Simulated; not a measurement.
The numbers below are computed, except where a source is named.
All-electron atom: Rf III in [Hg] 5f14 6p5.5 7s2 7p0.5 (fractional occupations, a model configuration).

Code: a radial shooting solver on a logarithmic mesh with Libxc functionals. Model: Dirac Kohn-Sham, revPBE, spin-unpolarised, spherical densities, finite nucleus; open shells fill j = l - 1/2 first; Fermi nuclear charge, rms radius 5.95 fm (estimated from 0.836 A^(1/3) + 0.57 fm).

Energy parts (hartree):
| part | energy |
|---|---|
| total | -38712.3804 |
| kinetic | 51356.5542 |
| electron-nucleus | -103533.9827 |
| Hartree | 14070.7707 |
| exchange-correlation | -605.7226 |

Orbitals (lengths in bohr, moments of r in powers of bohr; <r^-3> diverges for s and p1/2):
[
 {"orbital": "1s1/2", "occ.": "2", "eigenvalue (hartree)": "-5774.999", "<r^2>": "0.0001814", "<r^-3>": "-", "<r^4>": "9.893e-08", "small-component weight": "1.71e-01"},
 {"orbital": "2s1/2", "occ.": "2", "eigenvalue (hartree)": "-1133.617", "<r^2>": "0.002613", "<r^-3>": "-", "<r^4>": "0.00001250", "small-component weight": "4.13e-02"},
 {"orbital": "2p1/2", "occ.": "2", "eigenvalue (hartree)": "-1100.146", "<r^2>": "0.001736", "<r^-3>": "-", "<r^4>": "6.793e-06", "small-component weight": "4.17e-02"},
 {"orbital": "2p3/2", "occ.": "4", "eigenvalue (hartree)": "-835.8695", "<r^2>": "0.002888", "<r^-3>": "55710", "<r^4>": "0.00001646", "small-component weight": "3.32e-02"},
 {"orbital": "3s1/2", "occ.": "2", "eigenvalue (hartree)": "-297.5113", "<r^2>": "0.01705", "<r^-3>": "-", "<r^4>": "0.0004451", "small-component weight": "1.44e-02"},
 {"orbital": "3p1/2", "occ.": "2", "eigenvalue (hartree)": "-281.6385", "<r^2>": "0.01506", "<r^-3>": "-", "<r^4>": "0.0003663", "small-component weight": "1.44e-02"},
 {"orbital": "3p3/2", "occ.": "4", "eigenvalue (hartree)": "-218.8338", "<r^2>": "0.02105", "<r^-3>": "14610", "<r^4>": "0.0006947", "small-component weight": "1.19e-02"},
 {"orbital": "3d3/2", "occ.": "4", "eigenvalue (hartree)": "-193.9565", "<r^2>": "0.01555", "<r^-3>": "2631", "<r^4>": "0.0004255", "small-component weight": "1.18e-02"},
 {"orbital": "3d5/2", "occ.": "6", "eigenvalue (hartree)": "-182.2895", "<r^2>": "0.01710", "<r^-3>": "1864", "<r^4>": "0.0005051", "small-component weight": "1.12e-02"},
 {"orbital": "4s1/2", "occ.": "2", "eigenvalue (hartree)": "-81.62212", "<r^2>": "0.07726", "<r^-3>": "-", "<r^4>": "0.008537", "small-component weight": "5.48e-03"},
 {"orbital": "4p1/2", "occ.": "2", "eigenvalue (hartree)": "-74.08977", "<r^2>": "0.07571", "<r^-3>": "-", "<r^4>": "0.008391", "small-component weight": "5.39e-03"},
 {"orbital": "4p3/2", "occ.": "4", "eigenvalue (hartree)": "-56.74410", "<r^2>": "0.1007", "<r^-3>": "4122", "<r^4>": "0.01468", "small-component weight": "4.42e-03"},
 {"orbital": "4d3/2", "occ.": "4", "eigenvalue (hartree)": "-44.92611", "<r^2>": "0.09709", "<r^-3>": "715.5", "<r^4>": "0.01438", "small-component weight": "4.20e-03"},
 {"orbital": "4d5/2", "occ.": "6", "eigenvalue (hartree)": "-41.92451", "<r^2>": "0.1045", "<r^-3>": "490.6", "<r^4>": "0.01659", "small-component weight": "3.98e-03"},
 {"orbital": "4f5/2", "occ.": "6", "eigenvalue (hartree)": "-26.35637", "<r^2>": "0.09257", "<r^-3>": "129.6", "<r^4>": "0.01469", "small-component weight": "3.63e-03"},
 {"orbital": "4f7/2", "occ.": "8", "eigenvalue (hartree)": "-25.50352", "<r^2>": "0.09592", "<r^-3>": "119.1", "<r^4>": "0.01571", "small-component weight": "3.54e-03"},
 {"orbital": "5s1/2", "occ.": "2", "eigenvalue (hartree)": "-19.90965", "<r^2>": "0.3098", "<r^-3>": "-", "<r^4>": "0.1338", "small-component weight": "1.96e-03"},
 {"orbital": "5p1/2", "occ.": "2", "eigenvalue (hartree)": "-16.70836", "<r^2>": "0.3269", "<r^-3>": "-", "<r^4>": "0.1514", "small-component weight": "1.86e-03"},
 {"orbital": "5p3/2", "occ.": "4", "eigenvalue (hartree)": "-12.06578", "<r^2>": "0.4351", "<r^-3>": "1095", "<r^4>": "0.2689", "small-component weight": "1.47e-03"},
 {"orbital": "5d3/2", "occ.": "4", "eigenvalue (hartree)": "-7.39326", "<r^2>": "0.5148", "<r^-3>": "165.5", "<r^4>": "0.3954", "small-component weight": "1.24e-03"},
 {"orbital": "5d5/2", "occ.": "6", "eigenvalue (hartree)": "-6.71544", "<r^2>": "0.5578", "<r^-3>": "110.9", "<r^4>": "0.4655", "small-component weight": "1.16e-03"},
 {"orbital": "6s1/2", "occ.": "2", "eigenvalue (hartree)": "-3.60374", "<r^2>": "1.449", "<r^-3>": "-", "<r^4>": "2.998", "small-component weight": "4.96e-04"},
 {"orbital": "6p1/2", "occ.": "2", "eigenvalue (hartree)": "-2.59833", "<r^2>": "1.749", "<r^-3>": "-", "<r^4>": "4.500", "small-component weight": "4.10e-04"},
 {"orbital": "6p3/2", "occ.": "3.5", "eigenvalue (hartree)": "-1.82218", "<r^2>": "2.532", "<r^-3>": "170.1", "<r^4>": "9.541", "small-component weight": "2.82e-04"},
 {"orbital": "5f5/2", "occ.": "6", "eigenvalue (hartree)": "-1.48281", "<r^2>": "1.012", "<r^-3>": "17.65", "<r^4>": "1.966", "small-component weight": "6.97e-04"},
 {"orbital": "5f7/2", "occ.": "8", "eigenvalue (hartree)": "-1.37214", "<r^2>": "1.076", "<r^-3>": "15.73", "<r^4>": "2.254", "small-component weight": "6.63e-04"},
 {"orbital": "7s1/2", "occ.": "2", "eigenvalue (hartree)": "-0.78226", "<r^2>": "8.630", "<r^-3>": "-", "<r^4>": "106.8", "small-component weight": "8.35e-05"},
 {"orbital": "7p1/2", "occ.": "0.5", "eigenvalue (hartree)": "-0.57093", "<r^2>": "11.85", "<r^-3>": "-", "<r^4>": "204.2", "small-component weight": "6.11e-05"},
 {"orbital": "7p3/2", "occ.": "0", "eigenvalue (hartree)": "-0.46940", "<r^2>": "16.14", "<r^-3>": "24.01", "<r^4>": "374.6", "small-component weight": "4.74e-05"}
]

The highest occupied level is 7p1/2 at -15.536 eV. Summed over all electrons, <r^2> = 64.92 bohr^2, which gives a Langevin (diamagnetic) susceptibility term of -51.4 x 10^-6 cm^3/mol. The density falls to 0.001 e/bohr^3 at r = 4.41 bohr. The electron density at the nucleus is 1.72e+07 e/bohr^3.

Cost: the run behind this took 0.24 s on one thread (processor not recorded).
